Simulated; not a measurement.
Relaxations of different proposals for one formula. C2H10Si3, drawn as C1C[SiH2][SiH2][SiH2]1. Multiplicity 1 throughout.

Atoms are numbered as in this geometry, which each start damages in one way:

```xyz
15

C     -1.0803     0.0962    -1.0002
C     -1.0792    -1.0037     0.0680
Si     0.6730    -1.3583     0.6476
Si     1.5709     0.6602     0.6782
Si    -0.1129     1.5937    -0.4058
H     -2.1224     0.3986    -1.2343
H     -0.6042    -0.2871    -1.9279
H     -1.5280    -1.9327    -0.3417
H     -1.6807    -0.6732     0.9414
H      1.3650    -2.1886    -0.3488
H      0.6782    -1.9829     1.9784
H      2.8183     0.7020    -0.0987
H      1.6876     1.1916     2.0439
H     -0.9327     2.3703     0.5354
H      0.3474     2.4139    -1.5356
```
Charge 0, spin multiplicity 1.

A. positions of C2 and Si4 exchanged
B. all coordinates scaled by 0.85
C. bond C1-H6 stretched by 0.9 A
D. positions of C2 and Si3 exchanged

**Question.** Which starts end as the molecule drawn (same bond graph) with PBE-D3(BJ)/def2-TZVP, restricted?

**Answer.** B, C. The others end as: A → C1[SiH2]C[SiH2][SiH2]1; D → C1[SiH2]C[SiH2][SiH2]1.

```json
[
 {"": "A", "first stationary point": "minimum", "ΔE (kcal/mol)": "0.0"},
 {"": "B", "first stationary point": "minimum", "ΔE (kcal/mol)": "10.9"},
 {"": "C", "first stationary point": "minimum", "ΔE (kcal/mol)": "10.9"},
 {"": "D", "first stationary point": "minimum", "ΔE (kcal/mol)": "0.0"}
]
```

ΔE is the electronic energy of the final structure above the lowest one found. Bonds are judged by distance (1.2 times the sum of covalent radii, 1.32 for bridging hydrogen, 1.5 where pieces are held stiffly; atoms across a flat four-ring of two O, N, S or halogen bridges, and doubly bridged s-block atoms, are not joined). An optimiser finds the nearest stationary point, so a lower structure may exist.
